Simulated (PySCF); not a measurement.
All values below come from r2SCAN-D4/def2-TZVP in PySCF 2.14.0.

```python
import json, numpy as np
from pyscf import gto, dft
from fastk import lowrank_exchange
atoms = """
B      1.603835     0.090545    -0.037940
B      0.085529     0.016193    -0.000456
C     -1.308961    -0.164108     0.245391
O     -1.292238     0.418916    -0.906655
H      2.778345     0.133324    -0.026189
H     -2.208974    -0.466131     0.775785
"""
def scf(charge, spin, dm0=None):
    mol = gto.M(atom=atoms, basis='def2-tzvp', ecp={}, charge=charge, spin=spin, verbose=4, max_memory=3780)
    mf = dft.KS(mol, xc='r2scan').density_fit(auxbasis="def2-universal-jkfit")
    mf.disp = 'd4'
    mf.grids.level = 4
    mf.conv_tol = 1e-8
    mf.max_cycle = 60
    mf.kernel(dm0)
    if not mf.converged:
        mf = mf.newton().run(mf.mo_coeff, mf.mo_occ).undo_soscf()
    return mf
mf = scf(0, 0)
lowrank_exchange(mf)  # same exchange matrices as the stock routine, built faster for response steps
e, occ = np.ravel(mf.mo_energy), np.ravel(mf.mo_occ)
ev = 27.211386245988
occupied, empty = np.sort(e[occ > 0]) * ev, np.sort(e[occ == 0]) * ev
print("highest occupied levels (eV):", np.round(occupied[-6:], 3))
print("lowest empty levels (eV):", np.round(empty[:6], 3))
res = dict(converged=bool(mf.converged), energy=mf.e_tot, dispersion=float(mf.get_dispersion()) if mf.do_disp() else 0.0, nlc=bool(mf.do_nlc()), nao=mf.mol.nao, cycles=mf.cycles,
           occupied=occupied[-8:].tolist(), empty=empty[:8].tolist(), dipole=mf.dip_moment().tolist(), s2=float(mf.spin_square()[0]),
           mulliken=mf.mulliken_pop(verbose=3)[1].tolist(), meta_lowdin=mf.mulliken_meta(verbose=3)[1].tolist())
mf.grids = dft.gen_grid.Grids(mf.mol).set(level=2).build()  # coarser grid for the response steps
for singlet, n in ((True, 6), (False, 3)):
    td = mf.TDA(); td.singlet = singlet; td.nstates = n; td.conv_tol = 1e-4; td.kernel(); td.analyze(verbose=3)
    res["singlets" if singlet else "triplets"] = dict(e=(td.e * ev).tolist(), converged=np.ravel(td.converged).tolist(), f=td.oscillator_strength().tolist() if singlet else None)
dm = mf.make_rdm1()
res["vertical"] = []
for charge, spin in [(1, 1)]:
    ion = scf(charge, spin, np.array([dm / 2, dm / 2]) if dm.ndim == 2 else dm.sum(0))
    res["vertical"].append(dict(charge=charge, spin=spin, energy=ion.e_tot, converged=bool(ion.converged), s2=float(ion.spin_square()[0]), homo=float(np.ravel(ion.mo_energy)[np.ravel(ion.mo_occ) > 0].max() * ev)))
json.dump(res, open("result.json", "w"))
```

Output (fastk is a local helper that only speeds up exchange builds; the second block of atomic charges is the meta-Löwdin one):

```
nuclear repulsion = 76.1185761440277
number of shells = 52
number of NR pGTOs = 200
number of NR cGTOs = 136
basis = def2-tzvp
ecp = {}

******** <class 'pyscf.df.df_jk.DFRKS'> ********
method = DFRKS
initial guess = minao
damping factor = 0
level_shift factor = 0
DIIS = <class 'pyscf.scf.diis.CDIIS'>
diis_start_cycle = 1
diis_space = 8
diis_damp = 0
SCF conv_tol = 1e-08
SCF conv_tol_grad = None
SCF max_cycles = 60
direct_scf = False
XC library pyscf.dft.libxc version 7.1.2
    S. Lehtola, C. Steigemann, M. J. T. Oliveira, and M. A. L. Marques,  SoftwareX 7, 1–5 (2018)
XC functionals = r2scan
    J. W. Furness, A. D. Kaplan, J. Ning, J. P. Perdew, and J. Sun,  J. Phys. Chem. Lett. 11, 8208–8215 (2020)
    J. W. Furness, A. D. Kaplan, J. Ning, J. P. Perdew, and J. Sun,  J. Phys. Chem. Lett. 11, 9248–9248 (2020)
    J. W. Furness, A. D. Kaplan, J. Ning, J. P. Perdew, and J. Sun,  J. Phys. Chem. Lett. 11, 8208–8215 (2020)
    J. W. Furness, A. D. Kaplan, J. Ning, J. P. Perdew, and J. Sun,  J. Phys. Chem. Lett. 11, 9248–9248 (2020)
radial grids:
    Treutler-Ahlrichs [JCP 102, 346 (1995); DOI:10.1063/1.469408] (M4) radial grids

becke partition: Becke, JCP 88, 2547 (1988); DOI:10.1063/1.454033
grids dens level: 4
symmetrized grids: False
small_rho_cutoff = 0
Initial guess from minao.
tot grids = 144496
Calc dispersion correction with DFTD4.
Parameters: xc=r2scan, atm=True
init E= -164.43978232748
  HOMO = -0.239157641438464  LUMO = -0.183869573157928  gap/eV = 1.50446
cycle= 1 E= -163.948417410939  delta_E= 0.491  |g|= 0.627  |ddm|= 2.55
  HOMO = -0.157099627017079  LUMO = -0.0864534316073886  gap/eV = 1.92238
cycle= 2 E= -162.132513802201  delta_E= 1.82  |g|= 2.54  |ddm|= 2.16
  HOMO = -0.149307671807684  LUMO = -0.0936971721605511  gap/eV = 1.51324
cycle= 3 E= -163.899984247773  delta_E= -1.77  |g|= 0.568  |ddm|= 2.04
  HOMO = -0.175835597157121  LUMO = -0.1298494473481  gap/eV = 1.25135
cycle= 4 E= -163.967760459752  delta_E= -0.0678  |g|= 0.439  |ddm|= 0.91
  HOMO = -0.180999416394137  LUMO = -0.130563902996206  gap/eV = 1.37242
cycle= 5 E= -164.030825510036  delta_E= -0.0631  |g|= 0.174  |ddm|= 0.336
  HOMO = -0.175628283192793  LUMO = -0.127798668883131  gap/eV = 1.30151
cycle= 6 E= -164.032941969023  delta_E= -0.00212  |g|= 0.11  |ddm|= 0.127
  HOMO = -0.176347910501821  LUMO = -0.12538155402745  gap/eV = 1.38687
cycle= 7 E= -164.037369487197  delta_E= -0.00443  |g|= 0.0281  |ddm|= 0.0885
  HOMO = -0.177786065695084  LUMO = -0.126756050496852  gap/eV = 1.38860
cycle= 8 E= -164.03755388497  delta_E= -0.000184  |g|= 0.00788  |ddm|= 0.0198
  HOMO = -0.177564956165462  LUMO = -0.126340843434074  gap/eV = 1.39388
cycle= 9 E= -164.037578957132  delta_E= -2.51e-05  |g|= 0.00141  |ddm|= 0.00661
  HOMO = -0.177606594746088  LUMO = -0.126341671498767  gap/eV = 1.39499
cycle= 10 E= -164.03757969129  delta_E= -7.34e-07  |g|= 0.000216  |ddm|= 0.00149
  HOMO = -0.177606979297845  LUMO = -0.12633606853168  gap/eV = 1.39515
cycle= 11 E= -164.037579709769  delta_E= -1.85e-08  |g|= 3.2e-05  |ddm|= 0.000223
  HOMO = -0.177609301067712  LUMO = -0.126337898467811  gap/eV = 1.39517
cycle= 12 E= -164.037579710083  delta_E= -3.14e-10  |g|= 8.69e-06  |ddm|= 5.37e-05
  HOMO = -0.177609592072468  LUMO = -0.126339045303562  gap/eV = 1.39514
Extra cycle  E= -164.037579709164  delta_E= 9.19e-10  |g|= 5.38e-05  |ddm|= 4.91e-05
converged SCF energy = -164.037579709164
highest occupied levels (eV): [-12.875 -11.37  -10.845  -9.835  -7.735  -4.833]
lowest empty levels (eV): [-3.438 -3.059  1.42   1.454  1.878  2.23 ]
Calc dispersion correction with DFTD4.
Parameters: xc=r2scan, atm=True
Dipole moment(X, Y, Z, Debye): -0.39969, -0.58186,  1.12162
 ** Mulliken atomic charges  **
charge of    0B =     -0.05968
charge of    1B =     -0.14491
charge of    2C =      0.24240
charge of    3O =     -0.26377
charge of    4H =      0.07845
charge of    5H =      0.14750
 ** Mulliken atomic charges  **
charge of    0B =      0.02118
charge of    1B =     -0.09338
charge of    2C =      0.15437
charge of    3O =     -0.29451
charge of    4H =      0.06243
charge of    5H =      0.14992
tot grids = 55576

******** <class 'pyscf.tdscf.rks.TDA'> for <class 'pyscf.df.df_jk.DFRKS'> ********
nstates = 6 singlet
deg_eia_thresh = 1.000e-03
wfnsym = None
conv_tol = 0.0001
eigh lindep = 1e-12
eigh level_shift = 0
eigh max_cycle = 100

Excitation energies (eV)
[1.31896879 3.08557782 4.77947445 6.06830217 6.11117305 6.56175692]

** Singlet excitation energies and oscillator strengths **
Excited State   1:      1.31897 eV    940.01 nm  f=0.0000
Excited State   2:      3.08558 eV    401.82 nm  f=0.0822
Excited State   3:      4.77947 eV    259.41 nm  f=0.0001
Excited State   4:      6.06830 eV    204.31 nm  f=0.3289
Excited State   5:      6.11117 eV    202.88 nm  f=0.1437
Excited State   6:      6.56176 eV    188.95 nm  f=0.0234

******** <class 'pyscf.tdscf.rks.TDA'> for <class 'pyscf.df.df_jk.DFRKS'> ********
nstates = 3 triplet
deg_eia_thresh = 1.000e-03
wfnsym = None
conv_tol = 0.0001
eigh lindep = 1e-12
eigh level_shift = 0
eigh max_cycle = 100

Excitation energies (eV)
[0.57794707 0.87297892 3.65464436]

** Triplet excitation energies and oscillator strengths **
Excited State   1:      0.57795 eV   2145.25 nm  f=0.0000
Excited State   2:      0.87298 eV   1420.24 nm  f=0.0000
Excited State   3:      3.65464 eV    339.25 nm  f=0.0000

nuclear repulsion = 76.1185761440277
number of shells = 52
number of NR pGTOs = 200
number of NR cGTOs = 136
basis = def2-tzvp
ecp = {}

******** <class 'pyscf.df.df_jk.DFUKS'> ********
method = DFUKS
initial guess = minao
damping factor = 0
level_shift factor = 0
DIIS = <class 'pyscf.scf.diis.CDIIS'>
diis_start_cycle = 1
diis_space = 8
diis_damp = 0
SCF conv_tol = 1e-08
SCF conv_tol_grad = None
SCF max_cycles = 60
direct_scf = False
number electrons alpha = 13  beta = 12
XC library pyscf.dft.libxc version 7.1.2
    S. Lehtola, C. Steigemann, M. J. T. Oliveira, and M. A. L. Marques,  SoftwareX 7, 1–5 (2018)
XC functionals = r2scan
    J. W. Furness, A. D. Kaplan, J. Ning, J. P. Perdew, and J. Sun,  J. Phys. Chem. Lett. 11, 8208–8215 (2020)
    J. W. Furness, A. D. Kaplan, J. Ning, J. P. Perdew, and J. Sun,  J. Phys. Chem. Lett. 11, 9248–9248 (2020)
    J. W. Furness, A. D. Kaplan, J. Ning, J. P. Perdew, and J. Sun,  J. Phys. Chem. Lett. 11, 8208–8215 (2020)
    J. W. Furness, A. D. Kaplan, J. Ning, J. P. Perdew, and J. Sun,  J. Phys. Chem. Lett. 11, 9248–9248 (2020)
radial grids:
    Treutler-Ahlrichs [JCP 102, 346 (1995); DOI:10.1063/1.469408] (M4) radial grids

becke partition: Becke, JCP 88, 2547 (1988); DOI:10.1063/1.454033
grids dens level: 4
symmetrized grids: False
small_rho_cutoff = 0
tot grids = 144496
Calc dispersion correction with DFTD4.
Parameters: xc=r2scan, atm=True
init E= -164.037436889876
  alpha nocc = 13  HOMO = -0.177609133316732  LUMO = -0.126332449890946
  beta  nocc = 12  HOMO = -0.28428196438411  LUMO = -0.177609133316736

WARN: HOMO -0.177609133316732 >= LUMO -0.177609133316736

cycle= 1 E= -163.720597023166  delta_E= 0.317  |g|= 0.195  |ddm|= 0.432
  alpha nocc = 13  HOMO = -0.517783523353454  LUMO = -0.429129467764344
  beta  nocc = 12  HOMO = -0.58393494066749  LUMO = -0.457631351195715
  HOMO = -0.517783523353  LUMO = -0.457631351196  gap/eV = 1.63682
cycle= 2 E= -163.730120431301  delta_E= -0.00952  |g|= 0.202  |ddm|= 0.686
  alpha nocc = 13  HOMO = -0.469529136072747  LUMO = -0.379623703050413
  beta  nocc = 12  HOMO = -0.546849414878626  LUMO = -0.407689539983199
  HOMO = -0.469529136073  LUMO = -0.407689539983  gap/eV = 1.68274
cycle= 3 E= -163.748729592505  delta_E= -0.0186  |g|= 0.0877  |ddm|= 0.237
  alpha nocc = 13  HOMO = -0.463425343061424  LUMO = -0.372632238851022
  beta  nocc = 12  HOMO = -0.54032967985269  LUMO = -0.398972870137072
  HOMO = -0.463425343061  LUMO = -0.398972870137  gap/eV = 1.75384
cycle= 4 E= -163.751088771411  delta_E= -0.00236  |g|= 0.0484  |ddm|= 0.0712
  alpha nocc = 13  HOMO = -0.464340835164219  LUMO = -0.37300915272316
  beta  nocc = 12  HOMO = -0.53453542387938  LUMO = -0.39524905336723
  HOMO = -0.464340835164  LUMO = -0.395249053367  gap/eV = 1.88008
cycle= 5 E= -163.751351451009  delta_E= -0.000263  |g|= 0.036  |ddm|= 0.0516
  alpha nocc = 13  HOMO = -0.463064970685132  LUMO = -0.369927559589627
  beta  nocc = 12  HOMO = -0.537188144089523  LUMO = -0.394751746485081
  HOMO = -0.463064970685  LUMO = -0.394751746485  gap/eV = 1.85890
cycle= 6 E= -163.752127137242  delta_E= -0.000776  |g|= 0.00687  |ddm|= 0.0348
  alpha nocc = 13  HOMO = -0.463508135896308  LUMO = -0.370812804577398
  beta  nocc = 12  HOMO = -0.536173089128699  LUMO = -0.394059398755818
  HOMO = -0.463508135896  LUMO = -0.394059398756  gap/eV = 1.88980
cycle= 7 E= -163.752163849546  delta_E= -3.67e-05  |g|= 0.00341  |ddm|= 0.011
  alpha nocc = 13  HOMO = -0.463785271116706  LUMO = -0.370704045781036
  beta  nocc = 12  HOMO = -0.536687922680787  LUMO = -0.394237138867162
  HOMO = -0.463785271117  LUMO = -0.394237138867  gap/eV = 1.89250
cycle= 8 E= -163.752175628683  delta_E= -1.18e-05  |g|= 0.000918  |ddm|= 0.00504
  alpha nocc = 13  HOMO = -0.463853197646692  LUMO = -0.370781751991373
  beta  nocc = 12  HOMO = -0.536561640451442  LUMO = -0.394176110172374
  HOMO = -0.463853197647  LUMO = -0.394176110172  gap/eV = 1.89601
cycle= 9 E= -163.752177309609  delta_E= -1.68e-06  |g|= 0.000335  |ddm|= 0.00195
  alpha nocc = 13  HOMO = -0.463856283232914  LUMO = -0.370790727041999
  beta  nocc = 12  HOMO = -0.53651432589584  LUMO = -0.39415193123698
  HOMO = -0.463856283233  LUMO = -0.394151931237  gap/eV = 1.89675
cycle= 10 E= -163.752177526848  delta_E= -2.17e-07  |g|= 0.000107  |ddm|= 0.000864
  alpha nocc = 13  HOMO = -0.463863049923258  LUMO = -0.370812321721136
  beta  nocc = 12  HOMO = -0.536506131859156  LUMO = -0.394150663582273
  HOMO = -0.463863049923  LUMO = -0.394150663582  gap/eV = 1.89697
cycle= 11 E= -163.752177540955  delta_E= -1.41e-08  |g|= 2.63e-05  |ddm|= 0.000264
  alpha nocc = 13  HOMO = -0.463863168711679  LUMO = -0.370813371551563
  beta  nocc = 12  HOMO = -0.536503347903185  LUMO = -0.394148060079825
  HOMO = -0.463863168712  LUMO = -0.39414806008  gap/eV = 1.89704
cycle= 12 E= -163.752177541741  delta_E= -7.86e-10  |g|= 1.14e-05  |ddm|= 5.39e-05
  alpha nocc = 13  HOMO = -0.463861350626271  LUMO = -0.37081242843157
  beta  nocc = 12  HOMO = -0.536501574010366  LUMO = -0.394145632288922
  HOMO = -0.463861350626  LUMO = -0.394145632289  gap/eV = 1.89706
Extra cycle  E= -163.752177541841  delta_E= -1e-10  |g|= 1.09e-05  |ddm|= 2.51e-05
converged SCF energy = -163.752177541841  <S^2> = 0.76077829  2S+1 = 2.0107494
```

Cost: around 6 core-minutes (rough).
